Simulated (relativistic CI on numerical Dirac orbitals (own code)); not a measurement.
# Line list: Electric-dipole lines, Lv XLVI

Method of calculation: Dirac-Coulomb-Breit CI, orbitals from a KLI potential per configuration, QED by a radiative potential, unscaled Slater integrals (own radial code, finite nucleus).

Configurations in the expansion (outside the closed core [Kr] 4d10 4f14): 5s2 5p6 5d3, 5s2 5p6 5d2 5f, 5s2 5p5 5d4, 5s2 5p6 5d2 5g, 5s2 5p6 5d2 6s, 5s2 5p5 5d3 5f, 5s 5p6 5d4, 5s2 5p6 5d 5f 6s, 5s2 5p5 5d3 5g, 5s2 5p6 5d2 6p, 5s 5p6 5d3 5f, 5s2 5p6 5d 5f 5g, 5s2 5p6 5d2 6d, 5s 5p6 5d3 5g, 5s2 5p6 5d2 7s, 5s2 5p6 5d2 6g, 5s 5p6 5d3 6s, 5s2 5p6 5d2 8s, 5s2 5p6 5d 5f2, 5s2 5p6 5f3, 5s2 5p6 5f2 5g, 5s2 5p6 5f2 6s, 5s2 5p5 5d 5f3, 5s2 5p6 5d 6s2, 5s2 5p6 5f 6s2, 5s2 5p6 5g 6s2, 5s2 5p5 5d 5f 6s2, 5s 5p6 5d2 6s2, 5s 5p6 5d 5f 6s2, 5s 5p6 5d 5g 6s2, 5s 5p5 5d2 5f 6s2. Double excitations out of closed p, d and f shells are left out; levels of such configurations are missing from the list, as are those of other unlisted configurations, and high levels can miss mixing partners. These lack a partner that the ground configuration has and come out too high: 5s2 5p5 5d3 5g, 5s2 5p6 5d2 6p, 5s 5p6 5d3 5f, 5s2 5p6 5d2 6d, 5s 5p6 5d3 5g.

```tsv
λ vac (Å)	Lower	Upper	A (s⁻¹)	E lower (eV)	E upper (eV)
23.631	5s2 5p6 5d3 2D_3/2 [1]	5s2 5p5 5d4 4D°_1/2 [389]	2.07e+13	0.000	524.672
28.147	5s2 5p6 5d3 2H_9/2 [4]	5s2 5p6 5d2 6p 2F°_7/2 [275]	2.64e+12	50.763	491.252
28.310	5s2 5p6 5d3 2H_9/2 [4]	5s2 5p6 5d2 6p 2H°_9/2 [272]	2.12e+12	50.763	488.719
28.378	5s2 5p6 5d3 2D_3/2 [1]	5s2 5p6 5d2 6p 2D°_3/2 [230]	6.12e+12	0.000	436.906
40.597	5s2 5p6 5d3 2D_3/2 [1]	5s2 5p6 5d2 5f 2F°_5/2 [89]	6.94e+12	0.000	305.401
40.678	5s2 5p6 5d3 2H_9/2 [4]	5s2 5p6 5d2 5f 2I°_11/2 [161]	4.16e+12	50.763	355.555
40.854	5s2 5p6 5d3 4F_5/2 [2]	5s2 5p6 5d2 5f 4G°_7/2 [147]	2.49e+12	46.975	350.459
40.884	5s2 5p6 5d3 4P_3/2 [3]	5s2 5p6 5d2 5f 4D°_3/2 [151]	4.23e+12	48.832	352.093
40.976	5s2 5p6 5d3 2H_9/2 [4]	5s2 5p6 5d2 5f 2H°_9/2 [155]	1.59e+12	50.763	353.342
40.995	5s2 5p6 5d3 4F_5/2 [2]	5s2 5p6 5d2 5f 4G°_5/2 [144]	3.25e+12	46.975	349.412
41.000	5s2 5p6 5d3 2G_7/2 [6]	5s2 5p6 5d2 5f 2H°_9/2 [155]	4.67e+12	50.944	353.342
41.159	5s2 5p6 5d3 2H_9/2 [4]	5s2 5p6 5d2 5f 2H°_11/2 [150]	3.47e+12	50.763	351.995
41.248	5s2 5p6 5d3 4P_3/2 [3]	5s2 5p6 5d2 5f 4G°_5/2 [144]	2.17e+12	48.832	349.412
41.395	5s2 5p6 5d3 2G_7/2 [6]	5s2 5p6 5d2 5f 4G°_7/2 [147]	2.22e+12	50.944	350.459
41.493	5s2 5p6 5d3 2D_3/2 [1]	5s2 5p5 5d4 4D°_3/2 [79]	4.22e+12	0.000	298.809
41.619	5s2 5p6 5d3 4F_7/2 [8]	5s2 5p6 5d2 5f 2F°_7/2 [198]	2.73e+12	97.195	395.101
41.816	5s2 5p6 5d3 4F_7/2 [8]	5s2 5p6 5d2 5f 2G°_9/2 [195]	1.94e+12	97.195	393.697
41.874	5s2 5p6 5d3 4F_9/2 [9]	5s2 5p6 5d2 5f 4G°_11/2 [199]	3.73e+12	99.191	395.281
41.905	5s2 5p6 5d3 2D_5/2 [7]	5s2 5p6 5d2 5f 2D°_5/2 [160]	4.26e+12	59.623	355.495
41.940	5s2 5p6 5d3 2H_11/2 [13]	5s2 5p6 5d2 5f 2I°_13/2 [204]	5.45e+12	102.567	398.187
41.957	5s2 5p6 5d3 4P_5/2 [11]	5s2 5p6 5d2 5f 4P°_3/2 [202]	5.20e+12	101.747	397.250
42.051	5s2 5p6 5d3 2D_5/2 [7]	5s2 5p6 5d2 5f 4D°_7/2 [159]	3.63e+12	59.623	354.464
42.088	5s2 5p6 5d3 2F_5/2 [15]	5s2 5p6 5d2 5f 2G°_7/2 [208]	3.91e+12	105.632	400.212
42.099	5s2 5p6 5d3 4F_9/2 [9]	5s2 5p6 5d2 5f 2G°_9/2 [195]	1.91e+12	99.191	393.697
42.145	5s2 5p6 5d3 2F_7/2 [14]	5s2 5p6 5d2 5f 2G°_9/2 [207]	4.95e+12	105.499	399.683
42.243	5s2 5p6 5d3 2D_3/2 [16]	5s2 5p6 5d2 5f 2F°_5/2 [211]	4.97e+12	113.296	406.800
42.357	5s2 5p6 5d3 2H_11/2 [13]	5s2 5p6 5d2 5f 4G°_11/2 [199]	2.00e+12	102.567	395.281
42.368	5s2 5p5 5d4 4P°_3/2 [20]	5s2 5p5 5d3 5f 4D_5/2 [251]	3.96e+12	183.489	476.126
42.571	5s2 5p6 5d3 4F_5/2 [2]	5s2 5p6 5d2 5f 2F°_7/2 [126]	1.21e+12	46.975	338.214
42.605	5s2 5p6 5d3 4F_5/2 [2]	5s2 5p6 5d2 5f 4D°_3/2 [124]	2.03e+12	46.975	337.983
42.890	5s2 5p6 5d3 2H_9/2 [4]	5s2 5p6 5d2 5f 2G°_9/2 [130]	2.88e+12	50.763	339.841
46.809	5s2 5p6 5d3 2G_9/2 [17]	5s2 5p6 5d2 5f 2H°_11/2 [214]	3.95e+12	149.489	414.363
46.911	5s2 5p6 5d3 2D_5/2 [19]	5s2 5p6 5d2 5f 2D°_5/2 [220]	3.68e+12	157.983	422.282
46.918	5s2 5p6 5d3 2D_5/2 [19]	5s2 5p6 5d2 5f 2F°_7/2 [219]	3.91e+12	157.983	422.242
46.948	5s2 5p6 5d3 2P_3/2 [18]	5s2 5p6 5d2 5f 2F°_5/2 [217]	3.21e+12	154.104	418.194
46.963	5s2 5p6 5d3 2G_9/2 [17]	5s2 5p6 5d2 5f 2G°_9/2 [213]	3.90e+12	149.489	413.491
47.101	5s2 5p6 5d3 2H_11/2 [13]	5s2 5p5 5d4 2G°_9/2 [176]	2.30e+12	102.567	365.797
47.137	5s2 5p6 5d3 2G_9/2 [17]	5s2 5p5 5d4 2F°_7/2 [212]	3.42e+12	149.489	412.521
47.174	5s2 5p6 5d3 4F_9/2 [9]	5s2 5p6 5d2 5f 2H°_11/2 [172]	8.74e+11	99.191	362.017
47.245	5s2 5p6 5d3 4F_9/2 [9]	5s2 5p5 5d4 2G°_7/2 [171]	1.65e+12	99.191	361.620
47.787	5s2 5p6 5d3 2H_11/2 [13]	5s2 5p6 5d2 5f 2H°_11/2 [172]	2.45e+12	102.567	362.017
48.094	5s2 5p6 5d3 2H_9/2 [4]	5s2 5p5 5d4 2G°_7/2 [91]	1.73e+12	50.763	308.558
48.758	5s2 5p6 5d3 2H_11/2 [13]	5s2 5p6 5d2 5f 2K°_13/2 [165]	1.16e+12	102.567	356.853
49.001	5s2 5p6 5d3 2H_9/2 [4]	5s2 5p6 5d2 5f 4H°_9/2 [87]	9.66e+11	50.763	303.787
49.663	5s2 5p6 5d3 2H_9/2 [4]	5s2 5p6 5d2 5f 4I°_11/2 [81]	8.06e+11	50.763	300.413
```

Terms are leading LS components. Brackets give the number of a level in order of energy, since labels repeat. The list gives strong lines, with weight on those to low levels, without lines whose two gauges differ by over a factor of 2.5, among the lowest 400 of 8106 levels, so that lines to higher ones, which can be the strongest, are missing. Levels whose partners in the same complex of configurations lie outside the list can be far off, and so can their lines. Rates are taken at the computed energies, electric ones in the length gauge.

At this charge energies of transitions that change n are usually good to better than 1 %, and those within a shell (Δn = 0) to a few per cent.

LS names give the leading component of a level, which can be under half, so a name can repeat, a term be missing and a line seem to break the LS rules.

Run time: the calculation behind this needed 17 s (wall time) on one thread of Intel Xeon Platinum 8259CL (Skylake/Cascade Lake). The host was shared, so the time is rough.
